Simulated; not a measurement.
All-electron atom: the uranium ion U2+ in [Rn] 5f4 (the NIST ground configuration).

Method: Dirac Kohn-Sham, BLYP, spin-unpolarised, spherical densities, finite nucleus; open shells fill j = l - 1/2 first; Fermi nuclear charge, rms radius 5.8571 fm; computed with a radial shooting solver on a logarithmic mesh with Libxc functionals.

Energy parts (eV):
part                       energy
total                  -763702.80
kinetic                 933835.18
electron-nucleus      -1968651.98
Hartree                 284164.99
exchange-correlation    -13050.98

Orbitals (lengths in bohr, moments of r in powers of bohr; r(90%) holds 90 % of the orbital's charge):
orbital  occ.  eigenvalue (eV)      <r^2>  r(90%)  small-component weight
1s1/2       2        -115663.6  0.0002621  0.0253                1.27e-01
2s1/2       2        -21610.37   0.003860  0.0895                3.00e-02
2p1/2       2        -20862.21   0.002656  0.0775                3.02e-02
2p3/2       4        -17034.53   0.003821  0.0910                2.55e-02
3s1/2       2        -5460.752    0.02497   0.217                1.03e-02
3p1/2       2        -5115.287    0.02241   0.209                1.03e-02
3p3/2       4        -4233.458    0.02853   0.235                8.89e-03
3d3/2       4        -3677.461    0.02141   0.210                8.79e-03
3d5/2       6        -3498.460    0.02304   0.217                8.44e-03
4s1/2       2        -1396.798     0.1159   0.459                3.73e-03
4p1/2       2        -1240.149     0.1155   0.462                3.64e-03
4p3/2       4        -1010.265     0.1431   0.513                3.11e-03
4d3/2       4        -758.3796     0.1425   0.521                2.90e-03
4d5/2       6        -716.0866     0.1513   0.537                2.77e-03
4f5/2       6        -385.0564     0.1453   0.546                2.43e-03
4f7/2       8        -374.0421     0.1497   0.554                2.38e-03
5s1/2       2        -316.3571     0.4994   0.944                1.20e-03
5p1/2       2        -255.4279     0.5430   0.990                1.10e-03
5p3/2       4        -201.1203     0.6743    1.10                9.22e-04
5d3/2       4        -111.6232     0.8623    1.27                7.27e-04
5d5/2       6        -103.6137     0.9203    1.31                6.87e-04
6s1/2       2         -57.3939      2.481    2.12                2.83e-04
6p1/2       2         -40.1264      3.147    2.41                2.23e-04
6p3/2       4         -31.6177      4.132    2.77                1.69e-04
5f5/2       4         -13.3034      3.001    2.57                2.73e-04
5f7/2       0         -12.5443      3.245    2.68                2.58e-04

The highest occupied level is 5f5/2 at -13.303 eV. The density falls to 0.001 e/bohr^3 at r = 3.88 bohr. Summed over all electrons, <r^2> = 58.59 bohr^2, which gives a Langevin (diamagnetic) susceptibility term of -46.4 x 10^-6 cm^3/mol. The electron density at the nucleus is 6.137e+06 e/bohr^3.

Timing: the calculation behind this took 0.15 s of wall time on one thread (processor not recorded).
